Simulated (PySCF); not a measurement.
## Spinor energies of Es⁶³⁺ (einsteinium, charge +63)

Start: [Kr]. Calculated with PySCF 2.14 in an even-tempered Gaussian basis (18 s from 5 bohr⁻², ratio 2.6; 16 p from 6.5 bohr⁻², ratio 2.6; 11 d from 6.5 bohr⁻², ratio 2.6; 5 f from 6.7 bohr⁻², ratio 2.8): generalised Hartree-Fock with the X2C-1e Hamiltonian and a Gaussian nucleus; spin-orbit coupling (SO) screened by Boettger's factors.

```tsv
spinor shell	electrons	ε, screened SO (eV)	weight of nominal j (screened SO)	rms radius, screened SO (bohr)
1s1/2	2	-143071.7	1.000	0.0136
2s1/2	2	-30796.4	1.000	0.0551
2p1/2	2	-29888.2	1.000	0.0458
2p3/2	4	-24333.8	1.000	0.0563
3s1/2	2	-10726.1	1.000	0.139
3p1/2	2	-10324.1	1.000	0.132
3d3/2	4	-8359.3	1.000	0.130
3d5/2	6	-8091.5	1.000	0.135
4s1/2	2	-5105.4	1.000	0.281
4p1/2	2	-4916.1	1.000	0.275
4p3/2	4	-4456.5	1.000	0.302
```

Task: Where does 3p3/2 lie, and what is the 3p spin-orbit splitting (screened SO)?

Result: At -8958.2 eV, 1365.9 eV above 3p1/2.

```tsv
quantity	screened SO
E (hartree)	-30581.60637
M_J	0
⟨J²⟩	0.000
⟨L²⟩	0.307
⟨S²⟩	0.307
```

Breit and QED terms are absent; they matter most for the inner s and p1/2 levels.

Densities and radii are taken from the X2C orbitals without a picture-change correction, which distorts them close to the nucleus.

Time and hardware: the PySCF run behind this needed 18 s on one thread of Arm Neoverse V2. The host was shared with other jobs, which can slow a run. Work shared with other runs, such as the integrals, isn't counted.
